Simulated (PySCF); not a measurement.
# Correlation energy of Rn⁺ (radon, charge +1)

[Xe] 4f14 5d10 6s2 6p5, 2P determinant. All numbers are calculated (PySCF 2.14, a scalar-relativistic core potential, in def2-QZVPPD with the def2 core potential (60 electrons)). Frozen: 5s2 5p6 5d10; 7 electrons correlated.

MP2 pair energies summed by pair of shells (mhartree):

```csv
pair,energy,share (%)
6p-6p,-72.61,61.6
6s-6p,-38.85,32.9
6s-6s,-6.46,5.5
```

Total MP2 correlation energy: -117.92 mhartree.

Same-spin part -24.71 and opposite-spin part -93.21 mhartree; SCS-MP2 scales them by 1/3 and 6/5 to -120.09 mhartree.
